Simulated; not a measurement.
The thulium ion Tm+, configuration [Xe] 4f13 6s1. All-electron calculation, Dirac Kohn-Sham, LDA (Slater exchange, Perdew-Wang correlation), spin-unpolarised, spherical densities, finite nucleus; open shells fill j = l - 1/2 first; Fermi nuclear charge, rms radius 5.2256 fm. Program: a radial shooting solver on a logarithmic mesh with Libxc functionals.

Spin-orbit splittings of the eigenvalues, e(l+1/2) - e(l-1/2), with zeta = 2 splitting/(2l+1) and mean radii in bohr:

shell,occ.,splitting (eV),zeta (eV),<r> j=l-1/2,<r> j=l+1/2
2p,6,979.1,652.7,0.07010,0.07749
3p,6,206.7,137.8,0.2104,0.2243
3d,10,45.21,18.08,0.1974,0.2017
4p,6,46.85,31.23,0.5063,0.5385
4d,10,8.522,3.409,0.5654,0.5769
4f,13,1.199,0.3427,0.7944,0.8168
5p,6,5.778,3.852,1.391,1.508
5d,0,0.2884,0.1153,2.716,2.811
5f,0,0.0009503,0.0002715,12.38,12.40
6p,0,0.4751,0.3168,4.424,4.703

The run behind this needed 0.29 s (wall time) on one thread (processor not recorded).
